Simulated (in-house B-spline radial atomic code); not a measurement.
Whole-atom quantities along the 93-electron series, configuration 1s2 2s2 2p6 3s2 3p6 3d10 4s2 4p6 4d10 4f14 5s2 5p6 5d10 5f5/2(6) 5f7/2(1) 6s2 6p6. Breit and QED terms are first order and not part of the total energy; the density at the nucleus is averaged over the nuclear charge. Computed with an all-electron radial atomic-structure program (B-spline basis): Dirac-Hartree-Fock, jj configuration that fills j = l - 1/2 first, finite nuclei.

For ions that NIST doesn't list, the configuration is carried over from the isoelectronic series.

```csv
ion,Z,E/Z² (Eh),Σ<r²> (bohr²),n(0)/Z³ (bohr⁻³),Lamb diamagnetic shielding (ppm),repulsion over attraction,Breit energy (eV),vacuum polarisation (eV)
Md8+,101,-3.5072,34.162,11.04,16576.3,0.12893,1406.11,-384.87
No9+,102,-3.5294,32.136,11.663,16892.4,0.1276,1459.49,-410.38
Lr10+,103,?,?,?,?,?,?,?
Rf11+,104,?,?,?,?,?,?,?
Db12+,105,-3.5969,27.2,13.73,17881.7,0.12352,1630.31,-497.87
Sg13+,106,-3.6198,25.844,14.541,18227.1,0.12212,1691.08,-531.4
Bh14+,107,-3.6429,24.6,15.411,18581,0.12071,1753.88,-567.36
Hs15+,108,-3.6664,23.454,16.375,18944.4,0.11929,1818.84,-606.12
Mt16+,109,-3.69,22.395,17.265,19315.1,0.11786,1885.83,-646.92
Ds17+,110,?,?,?,?,?,?,?
Rg18+,111,-3.7381,20.5,19.429,20089.9,0.11496,2027,-738.84
Cn19+,112,-3.7627,19.648,20.62,20493.8,0.11349,2101.27,-789.97
Fl21+,114,-3.8129,18.105,23.297,21338.7,0.11052,2257.82,-904.33
Mc22+,115,-3.8386,17.404,24.853,21782.3,0.10901,2340.44,-968.66
Lv23+,116,-3.8647,16.745,26.449,22239.1,0.10749,2425.98,-1037.46
Ts24+,117,-3.8913,16.123,28.228,22712.5,0.10596,2514.79,-1112.12
Og25+,118,-3.9184,15.537,30.148,23202.6,0.10442,2606.97,-1192.77
```

Question: Fill in the row of Lr10+.

Answer: E/Z² (Eh): -3.5517; Σ<r²> (bohr²): 30.322; n(0)/Z³ (bohr⁻³): 12.265; Lamb diamagnetic shielding (ppm): 17214.4; repulsion over attraction: 0.12626; Breit energy (eV): 1514.56; vacuum polarisation (eV): -437.4.

Question: Fill in the row of Rf11+.

Answer: E/Z² (Eh): -3.5742; Σ<r²> (bohr²): 28.686; n(0)/Z³ (bohr⁻³): 12.972; Lamb diamagnetic shielding (ppm): 17544.3; repulsion over attraction: 0.1249; Breit energy (eV): 1571.49; vacuum polarisation (eV): -466.59.

Question: Fill in the row of Ds17+.

Answer: E/Z² (Eh): -3.7139; Σ<r²> (bohr²): 21.413; n(0)/Z³ (bohr⁻³): 18.265; Lamb diamagnetic shielding (ppm): 19696.5; repulsion over attraction: 0.11642; Breit energy (eV): 1955.16; vacuum polarisation (eV): -690.97.

Question: With what power of Z does the column «vacuum polarisation (eV)» change over this range?

Answer: A fit of the logarithm of its size against log Z from Z = 101 to 118 has slope 7.27.

Cost: 17 timed runs behind this took 0.96 to 1.9 s of wall time each (median 1.5 s), on one thread (processor not recorded).
